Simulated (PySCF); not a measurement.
Predicted microwave data (PBE0/pcSseg-1 in PySCF (dipole) on a GFN2-xTB geometry, gas phase) for one isomer of C7H13FSSi:

* Rotational constants: A = 1781, B = 671.5, C = 610.8 MHz
* Dipole components: |μa| = 2.27 D, |μb| = 1.28 D, |μc| = 1.03 D
* Inertial defect: -208.98 u·Å²
* κ: -0.90

Task: Which candidate fits, each taken in the one conformer that was computed?
A. `[CH3:1][CH2:2][C@:3]1([F:4])[CH2:5][CH:6]=[C:7]1[SiH2:8][S:9][CH3:10]` with C1–C2–C3–F4 62°, C6–C7–Si8–S9 -24°, C7–Si8–S9–C10 -179°
B. `[CH2:1]=[C:2]([CH3:3])[C@@:4]([CH3:5])([SiH3:6])[C:7](=[S:8])[CH2:9][F:10]` with C1–C2–C4–C5 80°, C2–C4–C7–S8 137°, C4–C7–C9–F10 -9°
C. `[CH3:1][C:2]#[C:3][CH2:4][C@H:5]([F:6])[SiH2:7][S:8][CH2:9][CH3:10]` with C3–C4–C5–F6 176°, C4–C5–Si7–S8 -95°, C5–Si7–S8–C9 164°, Si7–S8–C9–C10 70°
D. `[CH2:1]=[CH:2][CH2:3][C@@:4]1([F:5])[CH2:6][S:7][SiH2:8][C@H:9]1[CH3:10]` with C1–C2–C3–C4 126°, C2–C3–C4–F5 65°, C3–C4–C6–S7 171°, C4–C6–S7–Si8 -12°, C6–S7–Si8–C9 -14°, S7–Si8–C9–C10 -87°
E. `[CH3:1][C@@H:2]1[C@@H:3]([F:4])[C@:5]12[CH2:6][CH2:7][SiH2:8][CH2:9][S:10]2` with C1–C2–C3–F4 136°, C2–C3–C5–C6 113°, C3–C5–C6–C7 71°, C5–C6–C7–Si8 59°
F. `[CH3:1][CH2:2][CH2:3][S:4][SiH2:5][C:6]1=[CH:7][CH2:8][C@@H:9]1[F:10]` with C1–C2–C3–S4 -67°, C2–C3–S4–Si5 106°, C3–S4–Si5–C6 172°, S4–Si5–C6–C7 -13°

Result: D. It is C=CC[C@@]1(F)CS[SiH2][C@H]1C, an asymmetric top, point group C1. The candidates at the same level (rigid rotor, commonest isotopes):

| SMILES | A (MHz) | B (MHz) | C (MHz) | μa (D) | μb (D) | μc (D) | Δ (u·Å²) | point group | rotor |
| --- | --- | --- | --- | --- | --- | --- | --- | --- | --- |
| C=CC[C@@]1(F)CS[SiH2][C@H]1C | 1781 | 671.5 | 610.8 | 2.27 | 1.28 | 1.03 | -208.98 | C1 | asymmetric top |
| CCCS[SiH2]C1=CC[C@@H]1F | 2375 | 394.4 | 368.8 | 0.74 | 0.16 | 0.77 | -124.01 | C1 | near-prolate asymmetric top |
| CC#CC[C@H](F)[SiH2]SCC | 981.5 | 693.3 | 438.8 | 1.23 | 2.00 | 1.09 | -92.16 | C1 | asymmetric top |
| C[C@@H]1[C@@H](F)[C@]12CC[SiH2]CS2 | 1509 | 756.8 | 662.0 | 0.47 | 2.19 | 0.66 | -239.38 | C1 | asymmetric top |
| C=C(C)[C@@](C)([SiH3])C(=S)CF | 1153 | 842.8 | 785.0 | 1.73 | 0.13 | 0.07 | -394.05 | C1 | asymmetric top |
| CC[C@]1(F)CC=C1[SiH2]SC | 2147 | 442.4 | 421.4 | 0.07 | 0.36 | 0.92 | -178.41 | C1 | near-prolate asymmetric top |

`C[C@@H]1[C@@H](F)[C@]12CC[SiH2]CS2` has A 15 % too low; `CC[C@]1(F)CC=C1[SiH2]SC` has B 34 % too low; `CC#CC[C@H](F)[SiH2]SCC` has A 45 % too low; `C=C(C)[C@@](C)([SiH3])C(=S)CF` has A 35 % too low; `CCCS[SiH2]C1=CC[C@@H]1F` has B 41 % too low. No structure here is proved a minimum.

Run times: 6 timed runs behind this (PBE0/pcSseg-1 NMR shielding; inputs of 23 atoms) took 52 s to 3.4 min of wall time each (median 75 s), on one thread of various Arm Neoverse and Intel Xeon processors. The hosts were shared, so the times are rough.
